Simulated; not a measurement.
Consider the substitution at a C–O bond: `CO[SiH2][SiH3]` + `N=C(O)F` → `C/N=C(/O)F` + `O[SiH2][SiH3]`.

Isolated molecules relaxed with PBE0-D4/def2-TZVP; ΔE leaves out vibrations. CCSD(T)/CBS adds triple-zeta CCSD(T) − MP2 to the extrapolated MP2 energy (def2 sets, frozen cores). Functionals use def2-TZVPP. B3LYP here is the variant with VWN-RPA as its local correlation; programs differ in this. HSE06 is defined as in plane-wave codes. Each species was taken in one conformer, which may not be the lowest.

`CO[SiH2][SiH3]`:

Cartesian coordinates in Å:
```
C -1.244 -0.838 -1.732
O -0.408 -0.755 -0.600
Si 0.020 0.686 0.074
Si 1.400 0.205 1.898
H -1.377 -1.891 -1.984
H -0.802 -0.326 -2.595
H -2.229 -0.399 -1.534
H 0.725 1.542 -0.927
H -1.196 1.443 0.500
H 1.816 1.480 2.544
H 2.618 -0.524 1.456
H 0.677 -0.622 2.900
```

`N=C(O)F`:

```xyz
6

N    -0.788   -0.496   -0.521
C     0.041    0.052    0.235
O     1.171    0.622   -0.149
F    -0.059    0.162    1.552
H    -1.582   -0.866   -0.010
H     1.217    0.527   -1.108
```

`C/N=C(/O)F`:

Cartesian coordinates in Å:
```
C 0.118 0.953 -0.931
N 0.556 0.030 0.086
C -0.253 -0.716 0.665
O 0.054 -1.596 1.611
F -1.562 -0.774 0.449
H 0.648 0.739 -1.862
H 0.390 1.969 -0.634
H -0.958 0.923 -1.126
H 1.008 -1.528 1.742
```

`O[SiH2][SiH3]`:

```xyz
9

O     0.872   -0.146    1.873
Si   -0.257    0.505    0.855
Si    0.009   -0.225   -1.361
H     0.911   -1.101    1.941
H    -1.643    0.172    1.298
H    -0.073    1.975    0.947
H    -1.064    0.350   -2.218
H    -0.086   -1.711   -1.425
H     1.331    0.180   -1.910
```

| level | ΔE (kJ/mol) |
| --- | --- |
| B3LYP-D4 | -18.8 |
| r2SCANh-D4 | -22.2 |
| CAM-B3LYP-D4 | -18.9 |
| PBE-QIDH | -23.6 |
| HSE06 | -23.8 |
| BHLYP | -18.6 |
| HF/def2-SVP | -9.4 |
| CCSD(T)/def2-SVP | -16.2 |

What does CCSD(T)/CBS give? (An estimate is asked.)

The calculation gave: -23.1 kJ/mol. The listed levels differ from it by 4.3, 0.9, 4.2, -0.5, -0.7, 4.5, 13.7, 6.9 kJ/mol.

Largest T1 diagnostic among the species: 0.013.

Leaving LDA and LC-ωPBE aside and taking each functional with its dispersion term where it has one, the values, not all of them listed here, spread over 6.7 kJ/mol, from PBE-D4 to BHLYP-D4. LDA lies −4.2 kJ/mol from PBE without D4. At CCSD(T), def2-SVP lies +6.9 kJ/mol from the extrapolated value and def2-TZVPP +2.3 kJ/mol.

CCSD(T)/CBS has its own doubt, a few kJ/mol and more with outer-core shells, so smaller differences from it don't rank the levels.

Wall-clock times of runs on species here (6 to 12 atoms): LC-wPBE/def2-TZVPP single point (2 runs), 1.2 to 1.7 s each; BHLYP-D4/def2-TZVPP single point (4 runs), 1.4 to 4 s each; CAM-B3LYP-D4/def2-TZVPP single point (4 runs), 1.4 to 4.2 s each; B3LYP-D4/def2-TZVPP single point (4 runs), 1.7 to 6 s each; PBE0-D4/def2-TZVP relaxation (4 runs), 15 to 28 s each; PBE0-D4/def2-TZVP vibrational analysis (4 runs), 36 s to 2.9 min each. They ran on 2 to 4 threads of AMD EPYC 7R13 or Arm Neoverse V2 (where recorded). Some hosts were shared, so the times are rough. The program was a development build.
